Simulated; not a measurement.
Ac3.5+, configuration [Hg] 7s(up 0.5, down 0.5) 6p(up 2.5, down 2) (fractional occupations, a model configuration).

All-electron calculation, scalar-relativistic Kohn-Sham, r2SCAN, spin-polarised, spherical densities, finite nucleus; meta-GGA in the generalised Kohn-Sham scheme; Fermi nuclear charge, rms radius 5.6697 fm. Program: a radial shooting solver on a logarithmic mesh with Libxc functionals.

Energy parts (eV):
part                       energy
total                  -699103.69
kinetic                 810736.26
electron-nucleus      -1757029.13
Hartree                 259273.10
exchange-correlation    -12083.92

Orbitals (lengths in bohr, moments of r in powers of bohr; <r^-3> diverges for s and p1/2; r(max) is where P^2 peaks):
| orbital | occ. | eigenvalue (eV) | r(max) | <r^-3> |
|---|---|---|---|---|
| 1s up | 1 | -107147.6 | 0.008616 | - |
| 1s down | 1 | -107147.6 | 0.008616 | - |
| 2s up | 1 | -19843.56 | 0.05078 | - |
| 2s down | 1 | -19843.56 | 0.05078 | - |
| 2p up | 3 | -16674.84 | 0.04302 | 41320 |
| 2p down | 3 | -16674.83 | 0.04302 | 41320 |
| 3s up | 1 | -4987.814 | 0.1434 | - |
| 3s down | 1 | -4987.804 | 0.1434 | - |
| 3p up | 3 | -4096.957 | 0.1454 | 9917 |
| 3p down | 3 | -4096.943 | 0.1454 | 9917 |
| 3d up | 5 | -3280.631 | 0.1188 | 1131 |
| 3d down | 5 | -3280.616 | 0.1188 | 1131 |
| 4s up | 1 | -1272.904 | 0.3203 | - |
| 4s down | 1 | -1272.877 | 0.3203 | - |
| 4p up | 3 | -980.3836 | 0.3406 | 2555 |
| 4p down | 3 | -980.3562 | 0.3406 | 2555 |
| 4d up | 5 | -670.3047 | 0.3444 | 263.9 |
| 4d down | 5 | -670.2733 | 0.3444 | 263.9 |
| 4f up | 7 | -337.2849 | 0.3027 | 57.59 |
| 4f down | 7 | -337.2505 | 0.3027 | 57.60 |
| 5s up | 1 | -300.0812 | 0.6749 | - |
| 5s down | 1 | -300.0062 | 0.6749 | - |
| 5p up | 3 | -211.8781 | 0.7482 | 567.4 |
| 5p down | 3 | -211.8287 | 0.7483 | 567.1 |
| 5d up | 5 | -114.7012 | 0.8551 | 46.76 |
| 5d down | 5 | -114.6247 | 0.8551 | 46.82 |
| 6s up | 1 | -73.0231 | 1.455 | - |
| 6s down | 1 | -72.4508 | 1.452 | - |
| 6p up | 2.5 | -50.7851 | 1.707 | 101.7 |
| 6p down | 2 | -50.1569 | 1.706 | 101.8 |
| 7s down | 0.5 | -25.6907 | 3.182 | - |
| 7s up | 0.5 | -25.6875 | 3.178 | - |

The highest occupied level is 7s up at -25.688 eV. Summed over all electrons, <r^2> = 56.84 bohr^2, which gives a Langevin (diamagnetic) susceptibility term of -45 x 10^-6 cm^3/mol.

The run behind this needed 0.37 s on one thread (processor not recorded).
